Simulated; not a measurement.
Consider the formal exchange of groups at a B–O bond: `BOB` + `CCCO` → `BC(C)CO` + `BO`.

Isolated molecules relaxed with PBE0-D4/def2-TZVP; ΔE leaves out vibrations. CCSD(T)/CBS adds triple-zeta CCSD(T) − MP2 to the extrapolated MP2 energy (def2 sets, frozen cores). This one scheme is used for every species. Functionals use def2-TZVPP. B3LYP here is the variant with VWN-RPA as its local correlation; programs differ in this. One conformer a species, not always the lowest. Close contacts that the SMILES don't draw, and that count in the energies: O···B 1.76 Å in `BC(C)CO`.

(1) Is it downhill or uphill in electronic energy at CCSD(T)/CBS, and by how much? (An estimate is asked.)

(2) What do these levels give: PBE0-D4, B3LYP-D4, ωB97X-V, PBE, PBE0, B3LYP, MP2/def2-TZVPP, SCS-MP2/def2-TZVPP, MP2/def2-QZVPP, SCS-MP2/def2-QZVPP, HF/CBS(def2), MP2/CBS(def2)? (Estimate.)

Largest T1 diagnostic among the species: 0.014.

## Answers

(1) The program gave: Uphill: ΔE = +25.6 kcal/mol.

(2) The calculation gave: PBE0-D4 22.8, B3LYP-D4 27.1, ωB97X-V 24.8, PBE 21.7, PBE0 23.6, B3LYP 28.6, MP2/def2-TZVPP 24.2, SCS-MP2/def2-TZVPP 26.3, MP2/def2-QZVPP 24.9, SCS-MP2/def2-QZVPP 27.0, HF/CBS(def2) 38.2, MP2/CBS(def2) 25.2 kcal/mol.

From PBE to PBE0 (25 % exact exchange), in def2-TZVPP and without D4, ΔE moves by +1.9 kcal/mol. The D4 term adds −1.5 kcal/mol with B3LYP and −0.8 kcal/mol with PBE0; it sums over pairs of atoms, weighted by their polarisabilities, and B3LYP, whose exchange is more repulsive, gets the larger term. In def2-TZVPP, CCSD(T) changes the Hartree–Fock value by −13.0 kcal/mol (the triples alone add −1.7 kcal/mol) and MP2 changes it by −13.4 kcal/mol.

Wall times of runs on species here (5 to 14 atoms): PBE0-D4/def2-TZVPP single point (4 runs), 0.65 to 5.5 s each; wB97X-V/def2-TZVPP single point (4 runs), 2.1 to 8.5 s each; MP2/def2-QZVPP single point (2 runs), 24 to 34 s each; CCSD(T)/def2-QZVPP single point (2 runs), 37 to 71 s each. They ran on 2 to 4 threads of Arm Neoverse V2 or Intel Xeon Platinum 8259CL (where recorded). Some hosts were shared, and the program was a development build.
